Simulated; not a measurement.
Q: Coulomb parameter of the 4d shell of the ruthenium ion Ru2+ in the model configuration [Kr] 4d5 5p1, as a second difference U = [E(n + 0.5) + E(n - 0.5) - 2 E(n)] / (0.5)^2 with all orbitals relaxed. "Bare": the charge of the atom changes with n. "Screened": the 5p shell takes up the change at fixed total charge, which measures U(4d,4d) + U(5p,5p) - 2 U(4d,5p). Calculated with a radial shooting solver on a logarithmic mesh with Libxc functionals: scalar-relativistic Kohn-Sham, PBE, spin-unpolarised, spherical densities, finite nucleus; Fermi nuclear charge, rms radius 4.4809 fm. Estimate both.

A: U(bare) = 12.816 eV, U(screened by 5p) = 2.777 eV, against the Slater integral F0(4d,4d) = 16.872 eV with frozen orbitals.

Time and hardware: 5 timed runs behind this took 0.09 to 0.1 s of wall time each (median 0.1 s), on one thread (processor not recorded).
